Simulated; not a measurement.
Values are calculated unless marked as measured or tabulated.
All-electron atom: Tb4+ in [Xe] 4f7 (the NIST ground configuration).

Code: a radial shooting solver on a logarithmic mesh with Libxc functionals. Model: Dirac Kohn-Sham, PBE, spin-unpolarised, spherical densities, point nucleus; open shells fill j = l - 1/2 first.

Energy parts (eV):
| part | energy |
|---|---|
| total | -318802.53 |
| kinetic | 348747.93 |
| electron-nucleus | -781699.50 |
| Hartree | 121098.69 |
| exchange-correlation | -6949.65 |

Orbitals (lengths in bohr, moments of r in powers of bohr; r(max) is where P^2 peaks; r(90%) holds 90 % of the orbital's charge):
| orbital | occ. | eigenvalue (eV) | <1/r> | r(max) | <r^4> | r(90%) | small-component weight |
|---|---|---|---|---|---|---|---|
| 1s1/2 | 2 | -51858.12 | 73.13 | 0.01364 | 1.063e-06 | 0.0389 | 5.88e-02 |
| 2s1/2 | 2 | -8636.575 | 17.48 | 0.07766 | 0.0001675 | 0.142 | 1.30e-02 |
| 2p1/2 | 2 | -8209.013 | 17.45 | 0.05859 | 0.0001034 | 0.125 | 1.31e-02 |
| 2p3/2 | 4 | -7462.502 | 15.35 | 0.06452 | 0.0001371 | 0.134 | 1.21e-02 |
| 3s1/2 | 2 | -1958.674 | 6.377 | 0.2200 | 0.006467 | 0.351 | 4.14e-03 |
| 3p1/2 | 2 | -1772.958 | 6.292 | 0.2073 | 0.005863 | 0.344 | 4.08e-03 |
| 3p3/2 | 4 | -1618.891 | 5.759 | 0.2198 | 0.007236 | 0.362 | 3.81e-03 |
| 3d3/2 | 4 | -1299.248 | 5.638 | 0.1744 | 0.005200 | 0.334 | 3.69e-03 |
| 3d5/2 | 6 | -1265.654 | 5.506 | 0.1779 | 0.005550 | 0.340 | 3.61e-03 |
| 4s1/2 | 2 | -431.1964 | 2.672 | 0.5046 | 0.1575 | 0.776 | 1.33e-03 |
| 4p1/2 | 2 | -358.3476 | 2.565 | 0.5083 | 0.1782 | 0.801 | 1.25e-03 |
| 4p3/2 | 4 | -323.7587 | 2.385 | 0.5347 | 0.2193 | 0.844 | 1.15e-03 |
| 4d3/2 | 4 | -203.7244 | 2.170 | 0.5405 | 0.3062 | 0.919 | 9.84e-04 |
| 4d5/2 | 6 | -197.4229 | 2.125 | 0.5490 | 0.3272 | 0.934 | 9.58e-04 |
| 4f5/2 | 6 | -54.5978 | 1.642 | 0.5414 | 1.359 | 1.30 | 6.07e-04 |
| 4f7/2 | 1 | -53.6849 | 1.625 | 0.5460 | 1.426 | 1.32 | 5.97e-04 |
| 5s1/2 | 2 | -92.9805 | 1.053 | 1.157 | 4.727 | 1.82 | 3.01e-04 |
| 5p1/2 | 2 | -71.9211 | 0.9474 | 1.247 | 7.122 | 2.02 | 2.50e-04 |
| 5p3/2 | 4 | -66.6138 | 0.8877 | 1.317 | 8.821 | 2.13 | 2.26e-04 |
| 5d3/2 | 0 | -37.8904 | 0.6688 | 1.640 | 27.17 | 2.84 | 1.34e-04 |
| 5d5/2 | 0 | -37.2841 | 0.6574 | 1.667 | 28.79 | 2.88 | 1.30e-04 |
| 6s1/2 | 0 | -32.3526 | 0.4605 | 2.656 | 106.3 | 3.94 | 7.67e-05 |
| 6p1/2 | 0 | -26.5102 | 0.4113 | 2.974 | 169.2 | 4.43 | 6.41e-05 |
| 6p3/2 | 0 | -25.3614 | 0.3949 | 3.101 | 197.2 | 4.61 | 6.07e-05 |

The highest occupied level is 4f7/2 at -53.685 eV. The density falls to 0.001 e/bohr^3 at r = 3.07 bohr. Summed over all electrons, <r^2> = 31.57 bohr^2, which gives a Langevin (diamagnetic) susceptibility term of -25 x 10^-6 cm^3/mol.

Timing: the run behind this needed 0.14 s (wall time) on one thread (processor not recorded).
